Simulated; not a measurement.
cis-HfF2(guanMe)2 (C₁₀H₂₄F₂HfN₆) was relaxed with r2SCAN-D4 (def2-SVP) in these states: charge +1 doublet, neutral singlet. The geometries follow in no particular order.

In the def2 sets Hf takes a core potential; there is no spin–orbit coupling. Single mean-field runs in def2-SVP are fitted with def2-universal-jkfit.

A:

```tsv
atom	x (Å)	y (Å)	z (Å)
Hf1	-1.031	0.540	-1.613
F2	-2.314	-0.506	-2.595
F3	-0.973	2.226	-2.540
N4	0.089	-1.225	-0.695
C5	0.026	-2.032	0.491
C6	1.204	-1.061	-1.454
N7	2.305	-1.853	-1.398
C8	2.216	-3.291	-1.171
C9	3.645	-1.345	-1.660
N10	1.039	0.017	-2.247
C11	1.833	0.321	-3.415
H12	1.002	-2.118	0.999
H13	-0.339	-3.053	0.279
H14	-0.707	-1.585	1.182
H15	1.177	-3.631	-1.247
H16	2.791	-3.807	-1.958
H17	2.632	-3.585	-0.193
H18	3.663	-0.252	-1.589
H19	4.030	-1.655	-2.647
H20	4.324	-1.744	-0.889
H21	1.209	0.880	-4.127
H22	2.696	0.968	-3.180
H23	2.207	-0.591	-3.907
N24	-2.373	0.679	0.161
C25	-3.808	0.703	0.329
C26	-1.480	1.206	1.022
N27	-1.719	1.546	2.314
C28	-2.697	0.847	3.138
C29	-1.086	2.701	2.943
N30	-0.281	1.331	0.394
C31	0.972	1.519	1.068
H32	-4.142	1.590	0.891
H33	-4.186	-0.198	0.844
H34	-4.277	0.713	-0.666
H35	-2.950	-0.122	2.694
H36	-2.247	0.659	4.126
H37	-3.619	1.433	3.288
H38	-0.578	3.318	2.194
H39	-0.371	2.407	3.729
H40	-1.871	3.321	3.407
H41	1.767	1.043	0.471
H42	1.246	2.588	1.142
H43	0.975	1.095	2.087
```

B:

```xyz
43

Hf    0.6025   -1.3506   -1.1421
F     2.0898   -1.4132   -2.3978
F    -0.0488   -3.1569   -1.4682
N     0.2634    0.8829   -1.2585
C     0.6079    2.0089   -0.4243
C    -0.9351    0.7494   -1.8381
N    -1.7397    1.8106   -2.1840
C    -1.1809    3.0710   -2.6265
C    -3.1836    1.7164   -2.1593
N    -1.2655   -0.5397   -2.0382
C    -2.1654   -0.9878   -3.0782
H    -0.2857    2.5228   -0.0188
H     1.2202    2.7684   -0.9474
H     1.2107    1.6544    0.4299
H    -0.1061    2.9541   -2.8145
H    -1.6608    3.3746   -3.5755
H    -1.3289    3.8874   -1.8936
H    -3.4892    0.8238   -1.5993
H    -3.6301    1.6719   -3.1709
H    -3.5999    2.6010   -1.6434
H    -1.8431   -1.9817   -3.4248
H    -3.2096   -1.0986   -2.7316
H    -2.1707   -0.3066   -3.9494
N     2.0575   -1.2298    0.5370
C     3.3927   -1.7402    0.7576
C     1.1159   -1.1557    1.4955
N     1.3944   -1.0377    2.8378
C     2.5681   -0.3402    3.3177
C     0.5429   -1.6390    3.8428
N    -0.1240   -1.2032    0.9949
C    -1.2540   -0.5830    1.6439
H     3.4285   -2.4767    1.5819
H     4.1296   -0.9473    0.9830
H     3.7399   -2.2390   -0.1602
H     3.0016    0.2604    2.5082
H     2.2780    0.3472    4.1334
H     3.3455   -1.0233    3.7095
H    -0.1760   -2.3150    3.3629
H    -0.0134   -0.8898    4.4385
H     1.1595   -2.2374    4.5391
H    -1.9061   -0.1290    0.8775
H    -1.8821   -1.3004    2.2061
H    -0.9501    0.2166    2.3475
```

**Question.** Judge from the bond lengths which geometry belongs to which state (an estimate).

**Answer.** A is the charge +1 doublet (Hf1–C26 2.755 Å, Hf1–C6 2.754 Å, Hf1–F3 1.925 Å); B is the neutral singlet (Hf1–C26 2.694 Å, Hf1–C6 2.694 Å, Hf1–F3 1.948 Å).

The name describes the singlet; other states may take another shape.

Timing: of two timed runs behind this (r2SCAN-D4/def2-SVP relaxation; inputs of 43 atoms), the shorter needed 59 s of wall time and the longer 98 s, on one NVIDIA H100 GPU, with 2 threads of AMD EPYC 7R13. Launch command: `dft run in.yaml --threads 2 --pin off --events-out ev --progress --plain --max-ram 32768MiB --backend cuda --devices 0, --max-vram 18GiB`. The hosts and some GPUs were shared with other jobs. The program was a development build.
